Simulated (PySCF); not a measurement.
One molecule, many functionals

Species: C₂H₉BN (charge +1).
Numbering: `[CH3:1][B:2]([CH3:3])[NH3+:4]` (hydrogens: H5, H6, H7 on C1; H8, H9, H10 on C3; H11, H12, H13 on N4)

Linear-response calculations in the def2-SVPD basis (PySCF; singlets by full response, triplets Tamm–Dancoff, core orbitals frozen in the response; HF means time-dependent Hartree–Fock). 'Strongest' is the level of largest summed f among the singlets computed (10 roots, of which the last may lack a degenerate partner); it can jump between rows when another state enters that window. S1 is the lowest singlet of each run and needn't be the same state throughout; f(S1) is that of one state. Isolated species at its PBE0-D3(BJ)/def2-SVP geometry, gas phase.

```json
{"functional": "LDA", "kind": "LDA", "S1 (eV)": "6.05", "f(S1)": "0.001", "strongest (eV)": "7.47", "T1 (eV)": "5.63", "HOMO (eV)": "-13.11", "gap (eV)": "5.85", "ionisation energy, ΔSCF (eV)": "16.59"}
{"functional": "PBE", "kind": "GGA", "S1 (eV)": "6.14", "f(S1)": "0.001", "strongest (eV)": "7.61", "T1 (eV)": "5.59", "HOMO (eV)": "-13.06", "gap (eV)": "5.99", "ionisation energy, ΔSCF (eV)": "16.50"}
{"functional": "B3LYP", "kind": "global hybrid, 20% exact exchange", "S1 (eV)": "6.50", "f(S1)": "0.001", "strongest (eV)": "8.23", "T1 (eV)": "5.97", "HOMO (eV)": "-14.30", "gap (eV)": "8.05", "ionisation energy, ΔSCF (eV)": "16.83"}
{"functional": "PBE0", "kind": "global hybrid, 25% exact exchange", "S1 (eV)": "6.56", "f(S1)": "0.001", "strongest (eV)": "8.35", "T1 (eV)": "5.93", "HOMO (eV)": "-14.51", "gap (eV)": "8.50", "ionisation energy, ΔSCF (eV)": "16.81"}
{"functional": "BHandHLYP", "kind": "global hybrid, 50% exact exchange", "S1 (eV)": "6.95", "f(S1)": "0.001", "strongest (eV)": "9.10", "T1 (eV)": "6.34", "HOMO (eV)": "-15.92", "gap (eV)": "11.06", "ionisation energy, ΔSCF (eV)": "17.02"}
{"functional": "CAM-B3LYP", "kind": "range-separated hybrid", "S1 (eV)": "6.65", "f(S1)": "0.001", "strongest (eV)": "8.61", "T1 (eV)": "6.09", "HOMO (eV)": "-15.98", "gap (eV)": "11.15", "ionisation energy, ΔSCF (eV)": "17.01"}
{"functional": "wB97X-D", "kind": "range-separated hybrid", "S1 (eV)": "6.73", "f(S1)": "0.001", "strongest (eV)": "8.70", "T1 (eV)": "6.21", "HOMO (eV)": "-16.43", "gap (eV)": "12.40", "ionisation energy, ΔSCF (eV)": "16.92"}
{"functional": "LC-wPBE", "kind": "range-separated hybrid", "S1 (eV)": "6.77", "f(S1)": "0.001", "strongest (eV)": "8.98", "T1 (eV)": "6.08", "HOMO (eV)": "-17.37", "gap (eV)": "13.77", "ionisation energy, ΔSCF (eV)": "17.15"}
{"functional": "HF", "kind": "Hartree–Fock", "S1 (eV)": "7.61", "f(S1)": "0.001", "strongest (eV)": "10.47", "T1 (eV)": "6.80", "HOMO (eV)": "-18.08", "gap (eV)": "15.34", "ionisation energy, ΔSCF (eV)": "not settled"}
```

S1 runs from 6.05 eV (LDA) to 7.61 eV (HF), a spread of 1.56 eV, while the orbital gap spreads over 9.5 eV. Along PBE (0%), B3LYP (20%), PBE0 (25%), BHandHLYP (50%), HF (100%) S1 rises with the share of exact exchange. −ε(HOMO) comes closest to its own ΔSCF ionisation energy with LC-wPBE (+0.22 eV) and misses most with LDA (-3.48 eV). 'Not settled' means that the ion's SCF failed to converge or may have ended in another state than the lowest.

Cost: 9 timed runs behind this (inputs of 13 atoms) needed 17 s to 2.4 min of wall time each (median 78 s), on one thread (processor not recorded). For example: TDDFT HF/def2-SVPD, 17 s; TDDFT LDA/def2-SVPD, 76 s; TDDFT CAM-B3LYP/def2-SVPD, 77 s; TDDFT BHandHLYP/def2-SVPD, 81 s; TDDFT wB97X-D/def2-SVPD, 86 s; TDDFT LC-wPBE/def2-SVPD, 2.4 min. The times give a sense of scale, and aren't a controlled comparison.
